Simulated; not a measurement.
The gradient vanishes at this geometry of ZrO2 (point group C2v).

```xyz
3

Zr     0.0000     0.5996     0.0000
O      0.0000    -0.4647     1.4293
O      0.0000    -0.4647    -1.4293
```
Charge 0, spin multiplicity 1.

Minimum or saddle, according to PBE/def2-TZVP with def2 ECPs, restricted as run?

Minimum. Harmonic wavenumbers (cm⁻¹): 304, 844, 910.
